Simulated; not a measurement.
Species: Tl III. Configuration: [Xe] 4f14 5d10 6s1 (the NIST ground configuration). Calculated with a radial shooting solver on a logarithmic mesh with Libxc functionals: Dirac Kohn-Sham, LDA (Slater exchange, Perdew-Zunger correlation), spin-unpolarised, spherical densities, finite nucleus; Fermi nuclear charge, rms radius 5.4759 fm.

Normalised radial functions P(r) = r R(r) (large component), r in bohr:

```
   r/bohr * 5d5/2 (the largest magnitude, 0.945, reaches the edge; | marks zero)
 0.003313                             *
 0.004491                             *
 0.006135                             *
 0.008314                             *
  0.01127                             *
  0.01527                             *
  0.02086                             |*
  0.02827                             |*
  0.03832                             |  *
  0.05193                             |    *
  0.07038                             |      *
  0.09616                             |        *
   0.1303                             |       *
   0.1766                             | *
   0.2394                      *      |
    0.327                *            |
   0.4432                    *        |
   0.6006                             |     *
    0.814                             |                    *
    1.103                             |                          *
    1.507                             |                      *
    2.043                             |             *
    2.768                             |      *
    3.752                             | *
    5.125                             *
    6.946                             *
    9.414                             *
```

5d5/2: eigenvalue -32.512 eV, 2 radial nodes at r = 0.188, 0.541 bohr, <r> = 1.39 bohr, 90 % of the charge inside 2.11 bohr.

Cost: the calculation behind this took 0.23 s on one thread (processor not recorded).
